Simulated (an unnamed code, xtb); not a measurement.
## C5H9OPSi: which of two isomers lies lower

Structure X is `Cc1ccoc1[SiH2]P`, a singlet and structure Y is `C[Si@H](P)c1ccco1`, a singlet. Both are isolated molecules in the gas phase, relaxed with r2SCAN-D4/def2-SVP; the shapes shown needn't be the lowest conformers.

X (Å):

```yaml
atoms:
  - { symbol: C, position_ang: [0.8871, 2.2468, 1.6152] }
  - { symbol: C, position_ang: [-0.2974, 1.3980, 1.2856] }
  - { symbol: C, position_ang: [-1.6732, 1.7932, 1.3861] }
  - { symbol: C, position_ang: [-2.4143, 0.7173, 0.9838] }
  - { symbol: C, position_ang: [-0.3046, 0.0919, 0.8292] }
  - { symbol: O, position_ang: [-1.6108, -0.3118, 0.6439] }
  - { symbol: P, position_ang: [1.1007, -1.5912, -1.8628] }
  - { symbol: Si, position_ang: [1.0082, -1.1468, 0.3646] }
  - { symbol: H, position_ang: [1.8311, 1.7057, 1.4610] }
  - { symbol: H, position_ang: [0.8564, 2.5805, 2.6655] }
  - { symbol: H, position_ang: [0.9108, 3.1545, 0.9898] }
  - { symbol: H, position_ang: [-2.0556, 2.7580, 1.7180] }
  - { symbol: H, position_ang: [-3.4839, 0.5377, 0.8924] }
  - { symbol: H, position_ang: [2.3351, -0.6114, 0.7874] }
  - { symbol: H, position_ang: [0.7563, -2.4484, 1.0521] }
  - { symbol: H, position_ang: [1.0667, -0.2055, -2.2167] }
  - { symbol: H, position_ang: [-0.3205, -1.7287, -1.9523] }
```

Y (Å):

```yaml
atoms:
  - { symbol: C, position_ang: [-2.1735, 1.1791, -0.6308] }
  - { symbol: C, position_ang: [0.6690, 0.0259, -0.4134] }
  - { symbol: C, position_ang: [1.8082, -0.0510, 0.3583] }
  - { symbol: C, position_ang: [2.1388, -1.4354, 0.4856] }
  - { symbol: C, position_ang: [1.1812, -2.1136, -0.2188] }
  - { symbol: O, position_ang: [0.2936, -1.2513, -0.7643] }
  - { symbol: P, position_ang: [-0.2176, 1.6506, -3.3292] }
  - { symbol: Si, position_ang: [-0.3664, 1.4358, -1.0684] }
  - { symbol: H, position_ang: [-2.8042, 1.9815, -1.0446] }
  - { symbol: H, position_ang: [-2.3102, 1.1550, 0.4620] }
  - { symbol: H, position_ang: [-2.5283, 0.2183, -1.0372] }
  - { symbol: H, position_ang: [0.1864, 2.6814, -0.4549] }
  - { symbol: H, position_ang: [1.2073, 1.5301, -3.3375] }
  - { symbol: H, position_ang: [-0.4170, 0.2482, -3.5340] }
  - { symbol: H, position_ang: [2.3446, 0.7949, 0.7874] }
  - { symbol: H, position_ang: [2.9751, -1.8724, 1.0291] }
  - { symbol: H, position_ang: [1.0019, -3.1691, -0.4143] }
```

Task: Estimate which is lower in electronic energy at CCSD(T)/def2-SVP + ΔMP2/def2-TZVPP, and by roughly how much.

Result: The CCSD(T)/def2-SVP + ΔMP2/def2-TZVPP calculation puts structure Y lower, by 7.9 kcal/mol.

Level by level:

| level | geometry | E(Y) − E(X) (kcal/mol) | departure from the last row (kcal/mol) | job, with rough time for the two |
| --- | --- | --- | --- | --- |
| GFN2-xTB | GFN2-xTB | +9.4 | +17.3 | optimisation |
| HF/STO-3G | GFN2-xTB | −7.0 | +0.9 | single point, 0.56 s |
| r2SCAN-D4/def2-SVP//GFN2-xTB | GFN2-xTB | −7.4 | +0.6 | single point, 6.1 s |
| r2SCAN-D4/def2-SVP | r2SCAN-D4/def2-SVP | −6.7 | +1.2 | optimisation, 3.3 min |
| HF/def2-SVP | r2SCAN-D4/def2-SVP | −5.9 | +2.0 | part of the CCSD(T) run |
| MP2/def2-SVP | r2SCAN-D4/def2-SVP | −5.8 | +2.1 | part of the CCSD(T) run |
| CCSD(T)/def2-SVP | r2SCAN-D4/def2-SVP | −5.1 | +2.8 | single point |
| CCSD(T)/def2-SVP + ΔMP2/def2-TZVPP | r2SCAN-D4/def2-SVP | −7.9 |  | single point, 2.6 min |

As drawn, Y has 1 C–Si, 1 C–H in place of 1 C–C, 1 Si–H.

GFN2-xTB puts the two in the other order. The largest departure from CCSD(T)/def2-SVP + ΔMP2/def2-TZVPP is that of GFN2-xTB, 17.3 kcal/mol. A small imaginary or near-zero mode remains, so no thermal terms are given. The last row adds to CCSD(T) the change of the MP2 difference between the two basis sets, here −2.8 kcal/mol.

The correlated steps freeze 16 core orbitals. Programs: unnamed code, xtb 6.7.1; the last row on 4 threads of Arm Neoverse V1 on a shared host.
